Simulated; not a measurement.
Basis sets compared for trans-Zr(THF)2Cl4 (C8H16Cl4O2Zr). Charge 0, multiplicity 1. Geometry PBE-D4/def2-SVP. The program on 2 threads of AMD EPYC 7R13 on a shared host and a share (18 GiB) of an NVIDIA H100 80GB HBM3; times are rough, and most runs start from earlier orbitals.

```xyz
31

C     1.0203    1.6572    2.3781
C     0.7587    2.9461    3.1482
C    -0.7735    2.9789    3.2415
C    -1.1968    2.4796    1.8665
C    -0.7622   -2.8294   -1.6369
C     0.4315   -3.5493   -2.2748
C     1.0434   -2.5062   -3.2528
C     0.1438   -1.2742   -3.1157
Cl    0.5552   -1.6472    1.3549
Cl   -1.1551    1.8394   -1.5874
Cl    1.9665    0.5767   -0.8538
Cl   -2.5871   -0.4983    0.5307
O    -0.1500    1.5191    1.4989
O    -0.4462   -1.4165   -1.7921
Zr   -0.3240    0.0695   -0.1497
H     1.9144    1.6704    1.7250
H     1.0511    0.7526    3.0205
H     1.2565    2.9429    4.1373
H     1.1328    3.8222    2.5788
H    -1.1310    2.2845    4.0297
H    -1.1788    3.9859    3.4601
H    -2.1594    1.9339    1.8387
H    -1.2034    3.2738    1.0909
H    -1.7189   -3.0138   -2.1706
H    -0.8954   -3.0164   -0.5562
H     1.1660   -3.8255   -1.4945
H     0.1094   -4.4783   -2.7835
H     2.0757   -2.2495   -2.9480
H     1.0746   -2.8635   -4.2999
H     0.6733   -0.3051   -3.1355
H    -0.6914   -1.2598   -3.8484
```

In the def2 sets Zr takes a core potential; there is no spin–orbit coupling. Single mean-field runs in def2-TZVP are fitted with def2-universal-jkfit. Another isomer (singlet) lies 0.11 eV lower at PBE0-D4/def2-TZVP; other spin states weren't run for this one.

Binding counts from free atoms (C triplet, Cl doublet, O triplet, Zr triplet, H doublet) in the same basis, without a counterpoise term.

| level | functions | energy (Eh) | HOMO (eV) | LUMO (eV) | binding per atom (eV) | wall time |
| --- | --- | --- | --- | --- | --- | --- |
| PBE-D4/def2-SVP | 323 | -2350.9233 | -6.03 | -2.42 | – | 5.5 s |
| PBE0-D4/def2-SVP | 323 | -2351.1085 | -7.42 | -1.69 | 4.34 | 5.5 s |

(1) Estimate the rows for PBE-D4/def2-TZVP (with forces), PBE0-D4/def2-TZVP.

Results:

(1) 
```csv
level,functions,energy (Eh),HOMO (eV),LUMO (eV),binding per atom (eV),wall time
PBE-D4/def2-TZVP (with forces),594,-2352.0629,-6.19,-2.59,–,8 s
PBE0-D4/def2-TZVP,594,-2352.2333,-7.53,-1.81,4.27,6.5 s
```
